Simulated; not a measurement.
Species: Al IV. Configuration: 1s1 2s2 2p6 3p1 (not the ground configuration).

All-electron calculation, Dirac Kohn-Sham, LDA (Slater exchange, Perdew-Zunger correlation), spin-unpolarised, spherical densities, point nucleus; open shells fill j = l - 1/2 first. Program: a radial shooting solver on a logarithmic mesh with Libxc functionals.

Energy parts (eV):
part                      energy
total                  -4948.056
kinetic                 4951.115
electron-nucleus      -11754.853
Hartree                 2224.609
exchange-correlation    -368.927

Orbitals (lengths in bohr, moments of r in powers of bohr; r(90%) holds 90 % of the orbital's charge):
[
 {"orbital": "1s1/2", "occ.": "1", "eigenvalue (eV)": "-1671.221", "r(90%)": "0.210", "<r^4>": "0.0008942", "<r^2>": "0.01866"},
 {"orbital": "2s1/2", "occ.": "2", "eigenvalue (eV)": "-168.7250", "r(90%)": "0.923", "<r^4>": "0.3097", "<r^2>": "0.4110"},
 {"orbital": "2p1/2", "occ.": "2", "eigenvalue (eV)": "-133.9493", "r(90%)": "0.897", "<r^4>": "0.2845", "<r^2>": "0.3600"},
 {"orbital": "2p3/2", "occ.": "4", "eigenvalue (eV)": "-133.3425", "r(90%)": "0.900", "<r^4>": "0.2883", "<r^2>": "0.3626"},
 {"orbital": "3p1/2", "occ.": "1", "eigenvalue (eV)": "-31.6269", "r(90%)": "3.05", "<r^4>": "36.11", "<r^2>": "4.769"},
 {"orbital": "3p3/2", "occ.": "0", "eigenvalue (eV)": "-31.5644", "r(90%)": "3.06", "<r^4>": "36.37", "<r^2>": "4.787"}
]

The highest occupied level is 3p1/2 at -31.627 eV. The density falls to 0.001 e/bohr^3 at r = 3.24 bohr. Summed over all electrons, <r^2> = 7.780 bohr^2, which gives a Langevin (diamagnetic) susceptibility term of -6.16 x 10^-6 cm^3/mol.

The run behind this needed 0.08 s of wall time on one thread (processor not recorded).
